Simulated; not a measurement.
**Molecular dynamics of Nb₄NiS₈**

input.yaml

```yaml
accuracy: low
crystal:
  lattice:
    - [6.7, 0.0, 0.0]
    - [-3.35, 5.80237, 0.0]
    - [0.0, 0.0, 15.15]
  atoms:
    - { symbol: Nb, position: [-0.00613438, 0.00463298, 0.17559334] }
    - { symbol: S, position: [0.34472484, 0.18994847, 0.28093634] }
    - { symbol: S, position: [0.33043393, 0.16138545, 0.07251337] }
    - { symbol: Nb, position: [-0.00614039, 0.48823243, 0.17559638] }
    - { symbol: S, position: [0.34470019, 0.65381278, 0.28095633] }
    - { symbol: S, position: [0.33039485, 0.66809696, 0.07251915] }
    - { symbol: Nb, position: [0.51024844, 0.00463013, 0.17558876] }
    - { symbol: S, position: [0.83264309, 0.16581504, 0.28049254] }
    - { symbol: S, position: [0.83264592, 0.16581689, 0.07007027] }
    - { symbol: Nb, position: [0.49937344, 0.49923062, 0.16951482] }
    - { symbol: S, position: [0.80860982, 0.65381068, 0.28096847] }
    - { symbol: S, position: [0.83722491, 0.66811713, 0.07252602] }
    - { symbol: Ni, position: [0.16601744, 0.83253535, 0.29866481] }
magnetization:
  spin_polarized: true
basis:
  ecutwfc: 420.0
kpoints:
  mp_grid: { grid: [3, 3, 1] }
hamiltonian:
  xc: pbe
scf:
  occupations: { method: fermi_dirac, width: 0.1 }
  lower_state_search: "off"
md:
  timestep: 2
  n_steps: 260
  ensemble: nvt_langevin
  temperature: 500.0
  initial_velocities: maxwell_boltzmann
  seed: 892088
  friction: 0.01
```

Command:

```bash
$ dft run input.yaml --threads 4 --pin off --max-ram 10240MiB --backend cpu --events-out ev --progress --plain --runs-dir out
```

It starts from a relaxed structure.

Output, in part (step lines):

```
md step     0: t =     0.00 fs  T =   461.5 K  F+E_penalty+E_count = -31277.74755903 eV  E_kin = 0.775560 eV  (18 SCF iters)
md step     1: t =     2.00 fs  T =   433.0 K  F+E_penalty+E_count = -31277.73784635 eV  E_kin = 0.727686 eV  (8 SCF iters)
md step     2: t =     4.00 fs  T =   399.9 K  F+E_penalty+E_count = -31277.71187790 eV  E_kin = 0.671930 eV  (8 SCF iters)
md step     3: t =     6.00 fs  T =   401.9 K  F+E_penalty+E_count = -31277.67322640 eV  E_kin = 0.675413 eV  (8 SCF iters)
md step     4: t =     8.00 fs  T =   366.1 K  F+E_penalty+E_count = -31277.62460481 eV  E_kin = 0.615214 eV  (8 SCF iters)
md step     5: t =    10.00 fs  T =   375.2 K  F+E_penalty+E_count = -31277.56827421 eV  E_kin = 0.630557 eV  (8 SCF iters)
md step     6: t =    12.00 fs  T =   330.3 K  F+E_penalty+E_count = -31277.50547111 eV  E_kin = 0.555022 eV  (9 SCF iters)
md step     7: t =    14.00 fs  T =   300.3 K  F+E_penalty+E_count = -31277.44286956 eV  E_kin = 0.504587 eV  (9 SCF iters)
[... lines left out ...]
md step   259: t =   518.00 fs  T =   460.4 K  F+E_penalty+E_count = -31277.03440888 eV  E_kin = 0.773661 eV  (8 SCF iters)
md step   260: t =   520.00 fs  T =   399.0 K  F+E_penalty+E_count = -31276.98972068 eV  E_kin = 0.670476 eV  (8 SCF iters)
```

The steps, from the saved trajectory:

```csv
time (fs),T (K),potential energy less start (eV)
0,462,0.000
16,271,0.364
32,222,0.543
48,389,0.433
64,258,0.602
80,483,0.412
96,297,0.744
112,430,0.719
128,300,0.801
144,307,0.867
160,528,0.453
176,375,0.564
192,371,0.792
208,536,0.687
224,539,0.824
240,713,0.746
256,670,0.752
272,449,1.170
288,576,0.993
304,535,0.998
320,578,0.937
336,603,0.919
352,579,0.860
368,478,0.953
384,542,0.915
400,351,1.011
416,484,0.877
432,409,0.858
448,340,0.754
464,480,0.582
480,426,0.669
496,377,0.607
512,536,0.603
```

All steps were run. A run of 0.52 ps of so small a system gives no equilibrium averages. No Hubbard correction was used and the magnetic state wasn't searched. Limits of this set-up: coarse k mesh, slab without dipole correction, a typed lattice constant that wasn't relaxed here, low accuracy level.

Mean squared displacements from the first frame to the last, about the centre of mass: Nb 0.01 Å², S 0.01 Å², Ni 0.02 Å².

Last frame:

```xyz
13
Lattice="6.7000 0.0000 0.0000 -3.3500 5.8024 0.0000 0.0000 0.0000 15.1500" Properties=species:S:1:pos:R:3
Nb 0.003 0.188 2.618
S 1.756 1.266 4.145
S 1.706 1.149 0.957
Nb -1.423 3.002 2.676
S 0.174 3.947 4.308
S 0.069 4.054 1.097
Nb 3.526 0.249 2.570
S 4.950 1.054 4.274
S 5.042 1.084 1.035
Nb 1.734 2.948 2.512
S 3.214 3.977 4.304
S 3.552 4.078 1.091
Ni -1.680 4.870 4.489
```

Time of the run: 22 min on 4 threads of Intel(R) Xeon(R) CPU @ 2.80GHz (Skylake/Cascade Lake), with other jobs on the host, peak memory 1.5 GiB.
